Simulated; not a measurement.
The numbers below are computed, except where a source is named.
C II, 5 electrons, occupied as [He] 2s2 2p0.75 3s0.25 (fractional occupations, a model configuration). Level of theory: Dirac Kohn-Sham, PBEsol, spin-unpolarised, spherical densities, finite nucleus; open shells fill j = l - 1/2 first; Fermi nuclear charge, rms radius 2.4702 fm (a radial shooting solver on a logarithmic mesh with Libxc functionals).

Normalised radial functions P(r) = r R(r) (large component), r in bohr:

r,1s1/2,2p1/2,3p1/2
0.01064,0.2761,0.0008,0.0003
0.01363,0.3474,0.0014,0.0005
0.01733,0.4318,0.0022,0.0007
0.0222,0.5373,0.0035,0.0012
0.02823,0.6587,0.0056,0.0019
0.03588,0.7998,0.0088,0.0030
0.04598,0.9648,0.0140,0.0048
0.05845,1.1386,0.0218,0.0075
0.07491,1.3235,0.0342,0.0117
0.09523,1.4927,0.0521,0.0178
0.122,1.6354,0.0795,0.0271
0.1551,1.7163,0.1174,0.0401
0.1972,1.7145,0.1699,0.0579
0.2527,1.6049,0.2424,0.0823
0.3213,1.3916,0.3314,0.1119
0.4117,1.0842,0.4407,0.1474
0.5233,0.7525,0.5559,0.1827
0.6653,0.4491,0.6677,0.2128
0.8526,0.2166,0.7588,0.2277
1.084,0.0841,0.7951,0.2118
1.389,0.0231,0.7556,0.1500
1.766,0.0045,0.6393,0.0406
2.245,0.0005,0.4698,-0.1078
2.876,0.0000,0.2869,-0.2741
3.656,0.0000,0.1452,-0.4068
4.686,0.0000,0.0557,-0.4706
5.957,0.0000,0.0159,-0.4266
7.633,0.0000,0.0028,-0.2965
9.704,0.0000,0.0003,-0.1542
12.34,0.0000,0.0000,-0.0555
15.81,0.0000,0.0000,-0.0122

1s1/2: eigenvalue -289.88 eV, 0 radial nodes, <r> = 0.271 bohr, 90 % of the charge inside 0.487 bohr. 2p1/2: eigenvalue -18.747 eV, 0 radial nodes, <r> = 1.46 bohr, 90 % of the charge inside 2.43 bohr. 3p1/2 (empty): eigenvalue -4.357 eV, 1 radial node at r = 1.90 bohr, <r> = 5.42 bohr, 90 % of the charge inside 8.09 bohr.

Timing: the calculation behind this took 0.06 s on one thread (processor not recorded).
